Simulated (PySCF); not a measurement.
Structure from 2D NMR

Compound of formula C6H5NP2. Correlations simulated from computed shifts and the bond graph:

HSQC (one-bond C–H):
```tsv
δH	δC
11.04	199.8
9.79	168.6
3.29	30.1
```

HMBC (two and three bonds, from the bond graph):
```tsv
δH	δC
11.04	181.7, 168.6
9.79	199.8, 181.7, 123.7, 123.5
3.29	181.7, 123.5
```

Carbons without hydrogens: δ 181.7, 123.7, 123.5.

Calculated, not measured (PySCF 2.14.0 with density-fitted response routines): GIAO PBE0/pcSseg-1 shieldings, geometry from GFN2-xTB. Isolated molecule, fast rotation and ring inversion assumed for equivalent nuclei, one conformer, no relativistic terms.

δ = σ(ref) − σ, references computed at the same level: TMS for ¹H (31.72 ppm) and ¹³C (186.93 ppm).

Exchangeable hydrogens are left out of these lists.

Work out the connectivity.

Answers

`Cc1pcpcc1C#N`.

Mapped SMILES: `[CH3:1][c:2]1[p:3][cH:4][p:5][cH:6][c:7]1[C:8]#[N:9]`. Each H is labelled by its parent atom.

1. δC 199.8 is C4, an aromatic CH (δH 11.04).
2. δC 181.7 is C2, a substituted aromatic carbon.
3. δC 168.6 is C6, an aromatic CH (δH 9.79).
4. δC 123.7 is C8, a nitrile carbon.
5. δC 123.5 is C7, a substituted aromatic carbon.
6. δC 30.1 is C1, a methyl carbon on an aromatic ring (δH 3.29).
7. HMBC from δH 11.04 reaches the proton-free carbon C2.
8. HMBC from δH 9.79 reaches the proton-free carbons C2, C8, C7.
9. HMBC from δH 3.29 reaches the proton-free carbons C2, C7.

The shifts were computed for this structure.

Shifts are as computed. Against solution values, carbons near 30 ppm lie about +3 ppm off and those near 130 ppm about +5 ppm. Of 1211 compounds with measured shifts, 218 miss one by over three times the rms of a fit or turn the order of signals round; such compounds aren't used in these exercises.

The PBE0/pcSseg-1 NMR shielding run behind this (14 atoms in its input) took 44 s on one thread (processor not recorded).
